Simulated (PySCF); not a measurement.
# Electron correlation in Po+ (polonium, charge +1)

[Xe] 4f14 5d10 6s1 6p4, high-spin 4P determinant (an excited configuration). All numbers are calculated (PySCF 2.14, scalar relativity by spin-free X2C-1e, in aug-cc-pVTZ-DK3 (9s8p6d3f, 84 functions)). Frozen: [Xe] 4f14 5d10; 5 electrons correlated.

| level | correlation energy (mhartree) |
| --- | --- |
| CCSD | -94.03 |
| (T) | -23.07 |
| CCSD(T) | -117.10 |

Diagnostics: T1 = 0.030, D1 = 0.0605, largest double amplitude 0.602.

Spin-orbit coupling is strong in this species (close to jj coupling), so the high-spin LS determinant is a model state, not a physical level. A double-excitation amplitude exceeds 0.15, a sign of near-degeneracy.

Cost of the coupled-cluster step: roughly 1.5 core-seconds, for 5 correlated electrons.

Iterations:

```
CC2 = 0
CCSD nocc = (np.int64(4), np.int64(1)), nmo = (45, 45)
frozen orbitals [[0, 1, 2, 3, 4, 5, 6, 7, 8, 9, 10, 11, 12, 13, 14, 15, 16, 17, 18, 19, 20, 21, 22, 23, 24, 25, 26, 27, 28, 29, 30, 31, 32, 33, 34, 35, 36, 37, 38], [0, 1, 2, 3, 4, 5, 6, 7, 8, 9, 10, 11, 12, 13, 14, 15, 16, 17, 18, 19, 20, 21, 22, 23, 24, 25, 26, 27, 28, 29, 30, 31, 32, 33, 34, 35, 36, 37, 38]]
max_cycle = 100
direct = 0
conv_tol = 1e-08
conv_tol_normt = 1e-06
diis_space = 8
diis_start_cycle = 0
Init t2, MP2 energy = -0.0566983003667038
Init E_corr(UCCSD) = -0.0566983003686599
cycle = 1  E_corr(UCCSD) = -0.0695113929616354  dE = -0.0128130926  norm(t1,t2) = 0.0934735
cycle = 2  E_corr(UCCSD) = -0.0751625483068533  dE = -0.00565115535  norm(t1,t2) = 0.0744345
cycle = 3  E_corr(UCCSD) = -0.0913746962336841  dE = -0.0162121479  norm(t1,t2) = 0.0647854
cycle = 4  E_corr(UCCSD) = -0.0921063478153392  dE = -0.000731651582  norm(t1,t2) = 0.0321529
cycle = 5  E_corr(UCCSD) = -0.0952287623793925  dE = -0.00312241456  norm(t1,t2) = 0.0223594
cycle = 6  E_corr(UCCSD) = -0.0929988653313536  dE = 0.00222989705  norm(t1,t2) = 0.0158696
cycle = 7  E_corr(UCCSD) = -0.0934029196595018  dE = -0.000404054328  norm(t1,t2) = 0.0204103
cycle = 8  E_corr(UCCSD) = -0.0913228739581734  dE = 0.0020800457  norm(t1,t2) = 0.0187978
cycle = 9  E_corr(UCCSD) = -0.0947369108214357  dE = -0.00341403686  norm(t1,t2) = 0.0174661
cycle = 10  E_corr(UCCSD) = -0.0939810550409221  dE = 0.000755855781  norm(t1,t2) = 0.00575909
cycle = 11  E_corr(UCCSD) = -0.0942471807312869  dE = -0.00026612569  norm(t1,t2) = 0.00232488
cycle = 12  E_corr(UCCSD) = -0.0941113555231409  dE = 0.000135825208  norm(t1,t2) = 0.00214312
cycle = 13  E_corr(UCCSD) = -0.0940590097752737  dE = 5.23457479e-05  norm(t1,t2) = 0.00158164
cycle = 14  E_corr(UCCSD) = -0.0940456831779166  dE = 1.33265974e-05  norm(t1,t2) = 0.00123564
cycle = 15  E_corr(UCCSD) = -0.0940121198636387  dE = 3.35633143e-05  norm(t1,t2) = 0.00108323
cycle = 16  E_corr(UCCSD) = -0.0940410834318531  dE = -2.89635682e-05  norm(t1,t2) = 0.000425091
cycle = 17  E_corr(UCCSD) = -0.0940309907546286  dE = 1.00926772e-05  norm(t1,t2) = 0.000111389
cycle = 18  E_corr(UCCSD) = -0.0940318137113246  dE = -8.22956696e-07  norm(t1,t2) = 2.59017e-05
cycle = 19  E_corr(UCCSD) = -0.0940314211405539  dE = 3.92570771e-07  norm(t1,t2) = 6.78379e-06
cycle = 20  E_corr(UCCSD) = -0.0940313528324433  dE = 6.83081106e-08  norm(t1,t2) = 3.2421e-06
cycle = 21  E_corr(UCCSD) = -0.0940312358339304  dE = 1.16998513e-07  norm(t1,t2) = 1.76484e-06
cycle = 22  E_corr(UCCSD) = -0.0940312098966469  dE = 2.59372834e-08  norm(t1,t2) = 9.1749e-07
cycle = 23  E_corr(UCCSD) = -0.0940311806460387  dE = 2.92506082e-08  norm(t1,t2) = 4.02795e-07
cycle = 24  E_corr(UCCSD) = -0.0940311765785187  dE = 4.06752003e-09  norm(t1,t2) = 2.24657e-07
UCCSD converged
E(UCCSD) = -22188.65195884074  E_corr = -0.09403117657851866
UCCSD(T) correction = -0.0230664216221392
```

Spin-orbit coupling is strong in this species, so the high-spin LS determinant is a model state.
